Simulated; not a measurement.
Reactions of C2H9AlN2 (`CN[CH2][AlH][NH2]`).

Calculated with an electronic-structure code (gas phase, PBE0-D4/def2-TZVP geometries, no zero-point term in ΔE). CBS: MP2 limit from def2 TZ/QZ plus the TZ coupled-cluster correction, frozen cores. This one scheme is used for every species, atoms too. Open shells (•) are unrestricted, without spin–orbit coupling. Spin–orbit coupling would lower the free atoms: a little for Al, C. Bonds to Se are less sure, by a few kJ/mol each and by 10 to 20 or more in all where they break to atoms, as the def2 sets lack core-valence functions. Scalar relativity is left out up to krypton. One conformer a species, not always the lowest.

Q: Order these by ΔE at CCSD(T)/CBS, lowest first. (An estimate is asked.)
A. `CN[CH2][AlH][NH2]` + `SS` → `CNCSS` + `[NH2][AlH2]`
B. `CN[CH2][AlH][NH2]` + SiH₄ → `[NH2][AlH][SiH3]` + `CNC`
C. `CN[CH2][AlH][NH2]` + `BS` → `B[S][AlH][NH2]` + `CNC`
D. `CN[CH2][AlH][NH2]` → `[CH2]` (triplet) + `C[NH][AlH][NH2]`
E. `CN[CH2][AlH][NH2]` + `C=N` → `C=NCNC` + `[NH2][AlH2]`
F. `CN[CH2][AlH][NH2]` + `[SiH3][SiH2]Cl` → `[NH2][AlH][SiH2][SiH2]Cl` + `CNC`
G. `CN[CH2][AlH][NH2]` + H₂Se → `[NH2][AlH][SeH]` + `CNC`
H. `CN[CH2][AlH][NH2]` → Al• + 2 C• + 9 H• + 2 N•

A: G (-33.6 kcal/mol), C (-28.3 kcal/mol), F (-9.4 kcal/mol), B (-5.3 kcal/mol), A (-0.6 kcal/mol), E (+4.1 kcal/mol), D (+73.1 kcal/mol), H (+1175.4 kcal/mol).

Largest T1 diagnostic: 0.018, for Al•.

Wall-clock times of runs on species here (3 to 14 atoms): PBE0-D4/def2-TZVP relaxation (17 runs), 2 to 63 s each on 2 to 4 threads; PBE0-D4/def2-TZVP vibrational analysis (13 runs), 1.9 s to 3.1 min each on 2 threads. They ran on various AMD EPYC and Arm Neoverse processors (where recorded). Some hosts were shared with other jobs. The program was a development build.
